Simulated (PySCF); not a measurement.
Compound: C₈H₁₃FO.
Numbering: `[CH3:1][CH2:2][C@@H:3]1[CH2:4][C@@H:5]([C:6](=[O:7])[F:8])[C@H:9]1[CH3:10]`

Structure used (GFN2-xTB), in Å, numbered top down from 1:
```
atom  x, y, z in Å
C1     2.958    0.486    0.101
C2     1.814   -0.467    0.429
C3     0.493    0.023   -0.141
C4    -0.132    1.271    0.511
C5    -1.485    0.548    0.605
C6    -2.459    0.983   -0.426
O7    -2.328    1.697   -1.357
F8    -3.688    0.416   -0.199
C9    -0.767   -0.786    0.229
C10   -1.395   -1.649   -0.848
H11    3.082    0.575   -0.976
H12    3.891    0.124    0.526
H13    2.756    1.475    0.505
H14    1.725   -0.570    1.513
H15    2.034   -1.455    0.017
H16    0.580    0.142   -1.223
H17   -0.142    2.172   -0.097
H18    0.288    1.494    1.489
H19   -1.982    0.537    1.576
H20   -0.602   -1.383    1.129
H21   -1.528   -1.086   -1.770
H22   -0.754   -2.502   -1.056
H23   -2.366   -2.019   -0.527
```

Definitions: NICS(0) = −σiso at the ring centroid; NICS(1) = −σiso and NICS(1)zz = −σzz at ±1 Å along the ring normal z. Level: GIAO PBE0/pcSseg-1 (PySCF, non-relativistic, gas phase) on the GFN2-xTB geometry, one conformer.

Ring bond lengths (Å), with Mayer bond orders in brackets: C3–C4 1.540 (1.01), C4–C5 1.536 (1.02), C5–C9 1.561 (0.96), C9–C3 1.543 (0.93).

Q: What do the NICS probes read (ppm)?

A: 
```json
{"ring": "C3–C4–C5–C9", "type": "4-membered carbocycle; formal bonds all single", "NICS(0)": "-1.6", "NICS(1), two faces": "-0.8 / -1.1", "NICS(1)zz, two faces": "4.6 / 3.2", "rms pucker (Å)": "0.08", "centre to ring atoms, mean (Å)": "1.09"}
```

Q: What do they say, and how far can they be read as aromaticity?

A: 
- C3–C4–C5–C9: mean NICS(1)zz 3.9 ppm, deshielded. C3, C4, C5, C9 have four or more neighbours, so the value isn't read as a sign of a π ring current.

Rough CPU time on one thread of a shared machine: about 3 min (with the writing of density and orbital grids). This is the whole shielding run at PBE0/pcSseg-1, SCF included.

Timing: the PBE0/pcSseg-1 NMR shielding run behind this (23 atoms in its input) took 3.2 min of wall time on one thread (processor not recorded).
